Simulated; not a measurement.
## Group exchange: CH9NSi2 + C3H9N → Si2N2H8 + C4H10

Species: CH9NSi2 `CN([SiH3])[SiH3]`, singlet; C3H9N (isopropylamine) `CC(C)N`, singlet; Si2N2H8 `NN([SiH3])[SiH3]`, singlet; C4H10 `CC(C)C`, singlet. The partners trade CH3 for NH2: N–CH3 and C–NH2 bonds give way to N–NH2 and C–CH3.

Shapes, held fixed at every level: PBE0-D4/def2-TZVP. Flexible molecules stand in one conformer, not always the lowest. Programs: an electronic-structure code. The zero-point and thermal change to 298 K, harmonic and unscaled (PBE0-D4/def2-TZVP), is -1.3 kJ/mol.

(1) Estimate ΔH(298 K) of this reaction.

Answers

(1) The highest level, CCSD(T)/CBS estimate, gives ΔH(298 K) = +73.4 kJ/mol; the levels span +69.0 to +75.4. The column of differences is taken from that level and isn't an error. No measured value is set beside it here. The CBS estimate extrapolates MP2 from def2-TZVPP and def2-QZVPP and adds CCSD(T) − MP2 in the triple-zeta set, cores frozen. Core time is wall time times threads, on shared x86 and Arm servers, and rough.

```json
{"level": "HF/def2-SVP", "kind": "Hartree–Fock", "ΔH(298 K) (kJ/mol)": "+74.6", "less CCSD(T)/CBS estimate": "+1.2", "core time (sum over the molecules)": "–"}
{"level": "PBE0-D4/def2-TZVPP", "kind": "global hybrid", "ΔH(298 K) (kJ/mol)": "+69.0", "less CCSD(T)/CBS estimate": "-4.4", "core time (sum over the molecules)": "29 s"}
{"level": "r2SCAN0-D4/def2-TZVPP", "kind": "global hybrid", "ΔH(298 K) (kJ/mol)": "+72.2", "less CCSD(T)/CBS estimate": "-1.2", "core time (sum over the molecules)": "44 s"}
{"level": "wB97M-V/def2-TZVPP", "kind": "range-separated hybrid", "ΔH(298 K) (kJ/mol)": "+69.6", "less CCSD(T)/CBS estimate": "-3.8", "core time (sum over the molecules)": "1.7 min"}
{"level": "MP2/def2-TZVPP", "kind": "perturbation theory", "ΔH(298 K) (kJ/mol)": "+75.4", "less CCSD(T)/CBS estimate": "+2.0", "core time (sum over the molecules)": "–"}
{"level": "CCSD(T)/def2-TZVPP", "kind": "coupled cluster or CI", "ΔH(298 K) (kJ/mol)": "+72.2", "less CCSD(T)/CBS estimate": "-1.2", "core time (sum over the molecules)": "16 min"}
{"level": "CCSD(T)/CBS estimate", "kind": "coupled cluster or CI", "ΔH(298 K) (kJ/mol)": "+73.4", "less CCSD(T)/CBS estimate": "0.0", "core time (sum over the molecules)": "21 min"}
```

Wall time of the runs with 12 to 14 atoms in the input, where recorded: PBE0-D4/def2-TZVPP single point (4 runs), 1.4 to 3.1 s each; CCSD(T)/def2-SVP single point (4 runs), 2 to 3.5 s each; r2SCAN0-D4/def2-TZVPP single point (4 runs), 2.2 to 4.4 s each; wB97M-V/def2-TZVPP single point (4 runs), 4.6 to 10 s each; CCSD(T)/def2-TZVPP single point (4 runs), 37 s to 1.7 min each; PBE0-D4/def2-TZVP vibrational analysis (4 runs), 83 s to 2.6 min each. They ran on 4 threads of various Arm Neoverse and Intel Xeon processors. The times give a sense of scale, and aren't a controlled comparison. The hosts were shared, and the program was a development build.
